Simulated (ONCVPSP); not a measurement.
# Configuration tests for uranium (U) (ONCV)

uranium, optimised norm-conserving Vanderbilt (ONCV), made with ONCVPSP 4.0.1 (PBEsol, fully relativistic). Core [Xe] 4f14 5d10, reference 5f3 6s2 6p6 6d1 7s1 (charge +1). Waves: 6s+7s: rc 2.40 bohr, ncon 4, nbas 8, qcut 6.2 1/bohr, 2 projectors; 6p: rc 1.85 bohr, ncon 4, nbas 7, qcut 3.8 1/bohr, 2 projectors, debl 2.9 Ha; 6d: rc 2.90 bohr, ncon 3, nbas 8, qcut 3.3 1/bohr, 1 projector; 5f: rc 1.85 bohr, ncon 4, nbas 9, qcut 10.9 1/bohr, local. Local part: the f channel. Core correction: Teter function fitted to the true core (icmod 2), fcfact 0.4.

Open shells are filled in proportion to 2j + 1.

Energies are relative to the spin-unpolarised reference configuration 5f3 6s2 6p6 6d1 7s1; without spin polarisation the order of configurations can differ from experiment. Not all tests gave a result: 1 of 4 tests not solved or not reliable. The f channel is local and has no spin–orbit splitting in the pseudo-atom.

```tsv
valence configuration	charge	ΔE all-electron (eV)	error AE − PS (meV)
5f3 6s2 6p6 6d1 7s0	+2	12.036	+3.7
5f3 6s2 6p6 6d0 7s0	+3	30.120	-2.2
5f3 6s2 6p6 6d0 7s2	+1	-1.316	-7.5
```

Note: ghosts flagged at negative energy: s at -174.6 eV, d5/2 at -5.0 eV; GHOST(+) flagged for d3/2 at 3.8 eV, p3/2 at 35.7 eV, p1/2 at 99.4 eV. A true bound ghost makes a file unfit for plane-wave use. The potential misses its own reference levels by up to 0.5 eV.

Cost: the ONCVPSP run behind this took 6.9 s on one thread (processor not recorded). Command: `oncvpspr.x < U.dat > U.out`.
